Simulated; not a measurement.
Species: Sr2+. Configuration: [Ar] 3d10 4s1 4p6 5p1 (not the ground configuration). Method: scalar-relativistic Kohn-Sham, PBEsol, spin-polarised, spherical densities, point nucleus; open shells are filled with parallel spins first (spin-orbit coupling, left out, can overturn this in heavy ions); computed with a radial shooting solver on a logarithmic mesh with Libxc functionals.

Unscreened Slater integrals over Kohn-Sham orbitals (cm^-1). They are taken over the spin-up orbitals. Empty in this configuration: 4d.

integral,value
"F0(5p,5p)",50417
"F2(5p,5p)",27716
"F0(5p,4p)",63410
"F2(5p,4p)",15856
"G0(5p,4p)",3479.6
"G2(5p,4p)",4530.5
"F0(5p,4s)",64237
"G1(5p,4s)",5196.3
"F0(5p,3d)",68425
"F2(5p,3d)",5794.1
"G1(5p,3d)",1663.0
"G3(5p,3d)",1633.3
"F0(5p,4d)",60183
"F2(5p,4d)",21850
"G1(5p,4d)",11704
"G3(5p,4d)",9440.1
"F0(4p,4p)",132770
"F2(4p,4p)",70154
"F0(4p,4s)",140260
"G1(4p,4s)",94856
"F0(4p,3d)",171860
"F2(4p,3d)",38544
"G1(4p,3d)",12716
"G3(4p,3d)",12047
"F0(4p,4d)",106920
"F2(4p,4d)",50799
"G1(4p,4d)",61430
"G3(4p,4d)",37363
"F0(4s,4s)",149400
"F0(4s,3d)",190010
"G2(4s,3d)",16155
"F0(4s,4d)",110550
"G2(4s,4d)",41938
"F0(3d,3d)",402990
"F2(3d,3d)",195660
"F4(3d,3d)",123680
"F0(3d,4d)",125050
"F2(3d,4d)",19832
"F4(3d,4d)",8248.3
"G0(3d,4d)",6645.2
"G2(3d,4d)",7153.2
"G4(3d,4d)",5296.8
"F0(4d,4d)",92103
"F2(4d,4d)",46436
"F4(4d,4d)",30274

Derived for the open shells (J is the average intra-shell exchange parameter used in DFT+U). 5p: J = F2/5 = 5543 cm^-1.

Run time: the calculation behind this took 0.29 s on one thread (processor not recorded).
